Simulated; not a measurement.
The astatine ion At+, configuration [Hg] 6p4. Calculated with a radial shooting solver on a logarithmic mesh with Libxc functionals: scalar-relativistic Kohn-Sham, r2SCAN, spin-polarised, spherical densities, finite nucleus; open shells are filled with parallel spins first (spin-orbit coupling, left out, can overturn this in heavy ions); meta-GGA in the generalised Kohn-Sham scheme; Fermi nuclear charge, rms radius 5.5391 fm.

Normalised radial functions P(r) = r R(r), r in bohr:

| r | 5d up | 6s down |
|---|---|---|
| 0.001082 | 0.0000 | 0.0458 |
| 0.00126 | 0.0000 | 0.0507 |
| 0.001455 | 0.0000 | 0.0556 |
| 0.001694 | 0.0001 | 0.0611 |
| 0.001972 | 0.0001 | 0.0668 |
| 0.002296 | 0.0001 | 0.0727 |
| 0.002673 | 0.0002 | 0.0786 |
| 0.003112 | 0.0003 | 0.0843 |
| 0.003623 | 0.0005 | 0.0896 |
| 0.004217 | 0.0007 | 0.0941 |
| 0.00491 | 0.0010 | 0.0975 |
| 0.005715 | 0.0015 | 0.0993 |
| 0.006601 | 0.0022 | 0.0989 |
| 0.007684 | 0.0033 | 0.0957 |
| 0.008946 | 0.0049 | 0.0889 |
| 0.01041 | 0.0072 | 0.0778 |
| 0.01212 | 0.0106 | 0.0618 |
| 0.01411 | 0.0155 | 0.0406 |
| 0.01643 | 0.0225 | 0.0140 |
| 0.01913 | 0.0323 | -0.0173 |
| 0.02227 | 0.0458 | -0.0518 |
| 0.02592 | 0.0642 | -0.0868 |
| 0.03018 | 0.0886 | -0.1186 |
| 0.03485 | 0.1181 | -0.1412 |
| 0.04058 | 0.1566 | -0.1515 |
| 0.04724 | 0.2024 | -0.1423 |
| 0.05499 | 0.2536 | -0.1097 |
| 0.06402 | 0.3061 | -0.0531 |
| 0.07453 | 0.3526 | 0.0225 |
| 0.08676 | 0.3831 | 0.1052 |
| 0.101 | 0.3848 | 0.1761 |
| 0.1176 | 0.3444 | 0.2131 |
| 0.1369 | 0.2521 | 0.1967 |
| 0.1581 | 0.1150 | 0.1243 |
| 0.184 | -0.0711 | -0.0020 |
| 0.2143 | -0.2732 | -0.1479 |
| 0.2494 | -0.4504 | -0.2647 |
| 0.2904 | -0.5548 | -0.3025 |
| 0.338 | -0.5457 | -0.2313 |
| 0.3935 | -0.4041 | -0.0592 |
| 0.4581 | -0.1428 | 0.1639 |
| 0.5334 | 0.1951 | 0.3608 |
| 0.6209 | 0.5464 | 0.4550 |
| 0.7228 | 0.8415 | 0.3985 |
| 0.8348 | 1.0201 | 0.2078 |
| 0.9718 | 1.0790 | -0.0911 |
| 1.131 | 1.0137 | -0.4116 |
| 1.317 | 0.8594 | -0.6735 |
| 1.533 | 0.6628 | -0.8238 |
| 1.785 | 0.4671 | -0.8474 |
| 2.078 | 0.3011 | -0.7625 |
| 2.419 | 0.1756 | -0.6095 |
| 2.816 | 0.0915 | -0.4352 |
| 3.279 | 0.0422 | -0.2765 |
| 3.786 | 0.0179 | -0.1599 |
| 4.408 | 0.0062 | -0.0783 |
| 5.132 | 0.0017 | -0.0323 |
| 5.974 | 0.0004 | -0.0111 |
| 6.955 | 0.0001 | -0.0031 |
| 8.096 | 0.0000 | -0.0007 |

5d up: eigenvalue -49.656 eV, 2 radial nodes at r = 0.174, 0.490 bohr, <r> = 1.12 bohr, 90 % of the charge inside 1.67 bohr. 6s down: eigenvalue -27.460 eV, 5 radial nodes at r = 0.0176, 0.0714, 0.184, 0.410, 0.931 bohr, <r> = 1.92 bohr, 90 % of the charge inside 2.78 bohr.

The run behind this took 0.27 s of wall time on one thread (processor not recorded).
